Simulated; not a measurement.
C$_{2}$H$_{9}$BGe (`CC[BH][GeH3]`). The species carries charge 0 and has multiplicity 1. Geometry: relaxed with PBE0-D4/def2-TZVP. It is one conformer, not always the lowest.

```xyz
13

C    -0.404   -1.367   -0.832
C    -0.787   -0.849    0.546
B    -0.312    0.556    0.999
Ge    1.061    1.683   -0.064
H     0.680   -1.353   -0.974
H    -0.744   -2.393   -0.993
H    -0.841   -0.749   -1.620
H    -0.370   -1.505    1.335
H    -1.869   -0.933    0.720
H    -0.738    0.985    2.034
H     0.511    2.025   -1.465
H     2.365    0.890   -0.300
H     1.448    3.010    0.614
```

Problem. What is the dipole moment at B3LYP/def2-TZVPP? (Best estimate.)

Solution. The calculation gave: 1.42 D, with components (-0.80, -1.13, 0.31) D in this frame, pointing from negative to positive charge.

Problem. And with PBE, r2SCAN, ωB97M-V? (Best estimate.)

Solution. Computed: PBE 1.43 D, r2SCAN 1.44 D, ωB97M-V 1.42 D.

Problem. Give the Mulliken charges with B3LYP, ωB97M-V, r2SCAN in def2-TZVPP. (Estimate.)

Solution. The calculation gave: 
| atom | B3LYP | ωB97M-V | r2SCAN |
| --- | --- | --- | --- |
| C1 | -0.25 | -0.33 | -0.14 |
| C2 | -0.10 | -0.15 | -0.05 |
| B3 | 0.01 | -0.05 | 0.02 |
| Ge4 | -0.04 | -0.13 | 0.00 |
| H5 | 0.08 | 0.11 | 0.05 |
| H6 | 0.09 | 0.11 | 0.04 |
| H7 | 0.09 | 0.11 | 0.05 |
| H8 | 0.07 | 0.10 | 0.04 |
| H9 | 0.08 | 0.11 | 0.05 |
| H10 | 0.05 | 0.10 | 0.01 |
| H11 | -0.02 | 0.01 | -0.02 |
| H12 | -0.02 | 0.01 | -0.02 |
| H13 | -0.02 | 0.00 | -0.03 |

B3LYP here is the variant with VWN-RPA as its local correlation; programs differ in this.

Wall-clock times of runs on this molecule (13 atoms): PBE0-D4/def2-TZVPP single point, 3.5 s; wB97M-V/def2-TZVPP single point, 14 s; PBE0-D4/def2-TZVP relaxation, 28 s. They ran on 4 threads of Arm Neoverse V1. The hosts were shared, and the program was a development build.
